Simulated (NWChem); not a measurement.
# BH2OCl2F; SMILES of its parts B(Cl)(F)Cl.O

```xyz
7

B      0.2116     0.0346     0.1839
F      1.0193    -0.0035     1.2687
Cl    -0.6556     1.5834    -0.0780
Cl    -0.7633    -1.4895    -0.0799
O      1.3321    -0.0818    -1.0663
H      1.2100    -0.9752    -1.4310
H      2.2137    -0.0458    -0.6613
```
Atoms are numbered in this order, from 1.

All runs: NWChem. Pople sets run with spherical d functions. Coordinates come from a PBE0/def2-SVP optimisation. Atomic charges in e: unrestrained fits to the electrostatic potential beside Mulliken populations; buried atoms are poorly determined by the fit.

**Question.** Predict the results for Hartree-Fock/6-31G*. Quantities: ESP B1; Mulliken B1; ESP F2; Mulliken F2; ESP Cl3; Mulliken Cl3; ESP Cl4; Mulliken Cl4; ESP O5; Mulliken O5; relative RMS misfit of the potential (%).

**Answer.** 
| Quantity | Result |
|---|---|
| ESP B1 | 0.79 |
| Mulliken B1 | 0.78 |
| ESP F2 | -0.38 |
| Mulliken F2 | -0.42 |
| ESP Cl3 | -0.31 |
| Mulliken Cl3 | -0.25 |
| ESP Cl4 | -0.35 |
| Mulliken Cl4 | -0.31 |
| ESP O5 | -0.65 |
| Mulliken O5 | -0.86 |
| relative RMS misfit of the potential (%) | 15 |
